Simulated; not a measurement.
All-electron atom: the tungsten ion W11+ in [Kr] 4d10 4f12 5s2 5p3 (not the ground configuration). Method: scalar-relativistic Kohn-Sham, PBEsol, spin-polarised, spherical densities, finite nucleus; open shells are filled with parallel spins first (spin-orbit coupling, left out, can overturn this in heavy ions); Fermi nuclear charge, rms radius 5.3658 fm; computed with a radial shooting solver on a logarithmic mesh with Libxc functionals.

X-ray form factor f0, the Fourier transform of the density (f0(0) = 63):

| sin(theta)/lambda (1/angstrom) | f0 (electrons) |
|---|---|
| 0.05 | 62.704 |
| 0.1 | 61.835 |
| 0.15 | 60.445 |
| 0.2 | 58.614 |
| 0.25 | 56.439 |
| 0.3 | 54.024 |
| 0.4 | 48.858 |
| 0.5 | 43.746 |
| 0.6 | 39.047 |
| 0.8 | 31.293 |
| 1 | 25.548 |
| 1.25 | 20.606 |
| 1.5 | 17.475 |
| 2 | 13.811 |

Cost: the run behind this took 0.32 s of wall time on one thread (processor not recorded).
